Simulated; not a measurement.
Results of a calculation; reference values are marked as such.
Species: the copernicium ion Cn3+. Configuration: [Rn] 5f13 6d9 7s1 (not the ground configuration).

Level of theory: scalar-relativistic Kohn-Sham, LDA (Slater exchange, Perdew-Wang correlation), spin-polarised, spherical densities, finite nucleus; open shells are filled with parallel spins first (spin-orbit coupling, left out, can overturn this in heavy ions); Fermi nuclear charge, rms radius 6.07 fm (estimated from 0.836 A^(1/3) + 0.57 fm) (a radial shooting solver on a logarithmic mesh with Libxc functionals).

Energy parts (eV):
| part | energy |
|---|---|
| total | -1275717.32 |
| kinetic | 1687285.93 |
| electron-nucleus | -3395195.55 |
| Hartree | 450125.04 |
| exchange-correlation | -17932.75 |

Orbitals (lengths in bohr, moments of r in powers of bohr; <r^-3> diverges for s and p1/2; r(90%) holds 90 % of the orbital's charge):
orbital,occ.,eigenvalue (eV),r(90%),<r^-3>
1s up,1,-192053.2,0.0187,-
1s down,1,-192053.2,0.0187,-
2s up,1,-39126.38,0.0653,-
2s down,1,-39126.30,0.0653,-
2p up,3,-29427.74,0.0685,116000
2p down,3,-29427.66,0.0685,116000
3s up,1,-10512.99,0.159,-
3s down,1,-10512.69,0.159,-
3p up,3,-7925.826,0.176,30530
3p down,3,-7925.495,0.176,30530
3d up,5,-6351.087,0.167,2680
3d down,5,-6350.792,0.167,2681
4s up,1,-3027.879,0.328,-
4s down,1,-3027.618,0.328,-
4p up,3,-2190.569,0.371,8863
4p down,3,-2190.324,0.371,8863
4d up,5,-1591.880,0.392,733.8
4d down,5,-1591.609,0.392,733.8
4f up,7,-1035.719,0.384,172.3
4f down,7,-1035.378,0.384,172.3
5s up,1,-814.3387,0.636,-
5s down,1,-813.5320,0.636,-
5p up,3,-534.4682,0.741,2551
5p down,3,-533.5297,0.741,2552
5d up,5,-315.9544,0.849,186.8
5d down,5,-314.9672,0.849,186.9
5f up,7,-115.7979,1.05,32.24
5f down,6,-114.7924,1.05,32.26
6s up,1,-176.8050,1.29,-
6s down,1,-175.8623,1.29,-
6p up,3,-100.0295,1.62,531.2
6p down,3,-99.0462,1.62,532.3
6d up,5,-43.1371,2.28,24.88
6d down,4,-42.0216,2.28,25.01
7s up,1,-39.9169,2.97,-
7s down,0,-38.7578,2.99,-

The highest occupied level is 7s up at -39.917 eV. Spin moment in Bohr magnetons: 3. The spin density at the nucleus is 2502 e/bohr^3 (1s 7, 2s -6, 3s -17, 4s 14, 5s -43, 6s 2, 7s 2544). The electron density at the nucleus is 4.034e+07 e/bohr^3 (large components only). The density falls to 0.001 e/bohr^3 at r = 3.55 bohr.

Cost: the calculation behind this took 0.3 s of wall time on one thread (processor not recorded).
